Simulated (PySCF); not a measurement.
## AtN: from constants to spectrum

BP86 constants of AtN, ³Σ⁻ (triplet), unpaired electrons π ↑↑ (basis At aug-cc-pVDZ-PP with ECP60, N aug-cc-pVDZ; scalar-relativistic core potentials; PySCF 2.14; masses 209.9871 and 14.0031 u):

| Item | Value |
| --- | --- |
| ωe | 571.4 cm⁻¹ |
| ωexe | 2.96 cm⁻¹ |
| Be | 0.28879 cm⁻¹ |
| αe | 0.00199 cm⁻¹ |
| D (centrifugal) | 2.95e-07 cm⁻¹ |
| De to At + N | 2.31 eV |

Question: Give the vibrational terms G(v) and spacings up to v = 6.

Answer: G(v) = ωe(v+½) − ωexe(v+½)².

```csv
v,G(v) (cm⁻¹),G(v) − G(v−1),Bv (cm⁻¹)
0,285.0,,0.2878
1,850.4,565.5,0.2858
2,1410.0,559.6,0.2838
3,1963.6,553.6,0.2818
4,2511.4,547.7,0.2798
5,3053.2,541.8,0.2778
6,3589.0,535.9,0.2759
```

Question: How well does the Morse estimate ωe²/(4ωexe) reproduce De, and what is D0?

Answer: It gives 3.42 eV, 148 % of the computed De. D0 = De − G(0) = 2.31 − 0.04 = 2.27 eV.

Spin–orbit coupling is left out, which matters for elements this heavy, above all for dissociation energies. The state was picked by a PBE0 search and need not be the measured ground state.
